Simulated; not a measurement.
Reactions of C3H10O2Si (`CCO[SiH2]OC`).

Program: an electronic-structure code. Geometries: PBE0-D4/def2-TZVP. ΔE: electronic, gas phase. CCSD(T)/CBS adds triple-zeta CCSD(T) − MP2 to the extrapolated MP2 energy (def2 sets, frozen cores). This one scheme is used for every species. Elements past krypton have def2 core potentials. For Sn outer-core shells are correlated without core-valence functions, which leaves a few kJ/mol of doubt a bond. One conformer a species, not always the lowest.

Q: Order these by ΔE at CCSD(T)/CBS, lowest first. (An estimate is asked.)
A. `CCO[SiH2]OC` + `BO` → `CO[SiH2]BO` + `CCO`
B. `CCO[SiH2]OC` + H₂S → `CO[SiH2]S` + `CCO`
C. `CCO[SiH2]OC` + `O=CS[SiH2]O` → `CO[SiH2]S[SiH2]O` + `CCOC=O`
D. `CCO[SiH2]OC` + `C[Si](O)(O)F` → `CO[SiH2][Si](O)(O)F` + `CCOC`
E. `CCO[SiH2]OC` + `[CH3][SnH2][CH2][SiH3]` → `CO[SiH2]C[SiH3]` + `CC[O][SnH2][CH3]`
F. `CCO[SiH2]OC` + `[OH][Al]([SiH3])[Cl]` → `CCO[SiH2]Cl` + `C[O][Al]([OH])[SiH3]`

A: C (-6.9 kJ/mol), F (+35.2 kJ/mol), B (+52.4 kJ/mol), E (+72.1 kJ/mol), A (+133.1 kJ/mol), D (+225.9 kJ/mol).

Largest T1 diagnostic: 0.016, for `O=CS[SiH2]O`.

Wall-clock times of runs on species here: PBE0-D4/def2-TZVP vibrational analysis (10 runs), 2.9 s to 5.2 min each. They ran on 2 to 4 threads of various AMD EPYC and Arm Neoverse processors (where recorded), plus one NVIDIA H100 GPU for 3 of the runs. Some shared hosts and GPUs; development build.
